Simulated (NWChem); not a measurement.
System: C2H2O3; SMILES O=C1OCO1

Here is an NWChem input.

```
start job
memory heap 200 mb stack 900 mb global 1100 mb
geometry units angstroms noautosym nocenter noautoz
  O      0.000000     0.000000     1.748346
  C      0.000000     0.000000     0.573444
  O      0.000000    -1.008930    -0.343170
  C      0.000000     0.000000    -1.338144
  O      0.000000     1.008930    -0.343170
  H     -0.915054     0.000000    -1.950141
  H      0.915054     0.000000    -1.950141
end
basis spherical
  * library def2-svp
end
dft
  xc b3lyp
  iterations 150
  mulliken
end
task dft energy
esp
  recalculate
  probe 0.07
  range 0.3
  factor 1.0
  spacing 0.02
end
task esp
```

Structure relaxed at the PBE0/def2-SVP level. B3LYP is NWChem's, with the RPA form of VWN correlation.

Atomic charges in e: unrestrained fits to the electrostatic potential beside Mulliken populations; buried atoms are poorly determined by the fit.

Atoms are numbered as in the input.

Problem. What results follow from this input? (B3LYP/def2-SVP.) Quantities: ESP O1; Mulliken O1; ESP C2; Mulliken C2; ESP O3; Mulliken O3; ESP C4; Mulliken C4; ESP O5; Mulliken O5; relative RMS misfit of the potential (%).

Solution. 
```json
{
 "ESP O1": "-0.51",
 "Mulliken O1": "-0.14",
 "ESP C2": "0.94",
 "Mulliken C2": "0.28",
 "ESP O3": "-0.51",
 "Mulliken O3": "-0.29",
 "ESP C4": "0.60",
 "Mulliken C4": "0.33",
 "ESP O5": "-0.51",
 "Mulliken O5": "-0.29",
 "relative RMS misfit of the potential (%)": "15"
}
```
